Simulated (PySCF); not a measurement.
Isomers of C4H8N2O, one GFN2-xTB conformer each. Single-point energies are computed at PBE0/pcSseg-1 (PySCF, gas phase, no added dispersion term), electronic only.

Problem. Rank them by PBE0/pcSseg-1 energy, lowest first (kcal/mol).
A. `[H]/[N:3]=[C:2](/[CH3:1])[CH2:4][NH:5][CH:6]=[O:7]` with C1–C2–C4–N5 166°, C2–C4–N5–C6 114°, C4–N5–C6–O7 2°
B. `[H]/[N:1]=[CH:2]\[CH2:3][CH2:4][C:5]([NH2:6])=[O:7]` with N1–C2–C3–C4 106°, C2–C3–C4–C5 -72°, C3–C4–C5–N6 151°, C4–C5–N6–H 179° and -3°

Solution. B (0.0), A (2.0).

Neighbours under 2.5 kcal/mol apart ([H]/N=C\CCC(N)=O and [H]/N=C(/C)CNC=O) can change places with a better method, another conformer or zero-point energy. GFN2-xTB itself gives, in the same order: 2.8, 0.0. GFN2-xTB puts [H]/N=C(/C)CNC=O lowest instead.

Problem. Which frontier levels, dipoles and rotational constants go with these structures?

Solution. 
```json
{"SMILES": "[H]/N=C\\CCC(N)=O", "HOMO (eV, PBE0/pcSseg-1)": "-7.09", "LUMO (eV)": "0.10", "dipole (D)": "4.60", "A, B, C (MHz)": "4395, 1791, 1606"}
{"SMILES": "[H]/N=C(/C)CNC=O", "HOMO (eV, PBE0/pcSseg-1)": "-7.46", "LUMO (eV)": "0.08", "dipole (D)": "3.57", "A, B, C (MHz)": "6081, 1426, 1346"}
```

Problem. As an exercise, what shares would exp(−E/RT) give at 2000 K from these electronic energies alone (no entropy, no degeneracies)?

Solution. RT = 3.974 kcal/mol: [H]/N=C\CCC(N)=O 62.5 %, [H]/N=C(/C)CNC=O 37.5 %.

Run times: of two timed runs behind this (PBE0/pcSseg-1 NMR shielding; inputs of 15 atoms), the shorter took 12 s of wall time and the longer 18 s, on one thread of AMD EPYC 9R45 or Arm Neoverse V1. The hosts were shared with other jobs.
